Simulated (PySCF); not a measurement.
Input for PySCF:
```python
from pyscf import gto, scf, dft

mol = gto.M(
    atom='''
Si   -0.76269209    1.81264430   -1.17752802
P     0.00471359   -0.00497380   -0.01293666
Si    2.25368306   -0.34757417    0.26066513
Si   -1.49382621   -1.46128209    0.92595130
H     0.46636718    2.48448747   -1.58733297
H    -1.56421063    2.52973589   -0.18929405
H    -1.53400354    1.21340005   -2.26357662
H     2.84356753    0.48195750   -0.78533161
H     2.39598724   -1.78812083    0.06958047
H     2.50046027    0.11265064    1.62515535
H    -0.71985620   -2.69107204    1.06320692
H    -2.57454756   -1.50552230   -0.05453140
H    -1.84477451   -0.81594199    2.18893598
''',
    basis='6-31g',
    charge=1,
    spin=1,
    verbose=4,
)

mf = dft.UKS(mol)
mf.xc = 'b3lyp'
mf = mf.density_fit(auxbasis='def2-universal-jkfit')
mf.kernel()
```

Problem. What does this run give for the number of basis functions, Mulliken (on the basis functions themselves) charges in atom order, HOMO energy?

Solution. 
The number of basis functions comes out as 70 and the Mulliken (on the basis functions themselves) charges in atom order is Si1 0.54, P2 -0.34, Si3 0.54, Si4 0.54, H5 -0.04, H6 -0.03, H7 -0.02, H8 -0.04, H9 -0.03, H10 -0.02, H11 -0.04, H12 -0.03, H13 -0.02. The HOMO energy comes out as -11.84 eV.

These values belong to the state on which the SCF converged, which isn't shown to be the lowest.
